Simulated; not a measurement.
All-electron atom: Db3+ in [Rn] 5f12 6d2 7p2 (not the ground configuration). Method: scalar-relativistic Kohn-Sham, LDA (Slater exchange, Perdew-Wang correlation), spin-polarised, spherical densities, finite nucleus; open shells are filled with parallel spins first (spin-orbit coupling, left out, can overturn this in heavy ions); Fermi nuclear charge, rms radius 5.96 fm (estimated from 0.836 A^(1/3) + 0.57 fm); computed with a radial shooting solver on a logarithmic mesh with Libxc functionals.

Radial electron density D(r) = 4 pi r^2 rho(r):

| r (bohr) | D(r) (e/bohr) | spin D(r) |
|---|---|---|
| 0.0005625 | 23.65 | -0.0000739 |
| 0.0007684 | 34.14 | -0.000104 |
| 0.00105 | 48.34 | -0.000141 |
| 0.001446 | 67.28 | -0.000181 |
| 0.001975 | 89.87 | -0.000207 |
| 0.00272 | 115.6 | -0.000180 |
| 0.003716 | 139.4 | -0.0000170 |
| 0.005076 | 156.0 | 0.000451 |
| 0.006991 | 159.1 | 0.00156 |
| 0.00955 | 148.6 | 0.00373 |
| 0.01315 | 137.0 | 0.00752 |
| 0.01797 | 147.6 | 0.0127 |
| 0.02455 | 186.0 | 0.0185 |
| 0.0338 | 215.1 | 0.0268 |
| 0.04618 | 193.6 | 0.0502 |
| 0.0636 | 171.0 | 0.116 |
| 0.08688 | 204.2 | 0.229 |
| 0.1187 | 195.2 | 0.440 |
| 0.1635 | 141.0 | 0.867 |
| 0.2233 | 160.1 | 0.907 |
| 0.3075 | 121.7 | 0.0751 |
| 0.4201 | 63.66 | 0.704 |
| 0.574 | 60.66 | 2.62 |
| 0.7904 | 40.51 | 2.80 |
| 1.08 | 22.19 | 2.30 |
| 1.487 | 10.00 | 1.82 |
| 2.032 | 3.173 | 1.52 |
| 2.775 | 1.440 | 1.32 |
| 3.822 | 0.5791 | 0.577 |
| 5.222 | 0.07753 | 0.0775 |
| 7.191 | 0.001952 | 0.00195 |

D(r) has 5 maxima, at r = 0.00635, 0.0346, 0.0995, 0.236, 0.530 bohr, and minima at 0.0138, 0.0611, 0.170, 0.470 bohr, inside which lie 1.79, 10.60, 30.18, 63.35 electrons.

The calculation behind this took 0.37 s of wall time on one thread (processor not recorded).
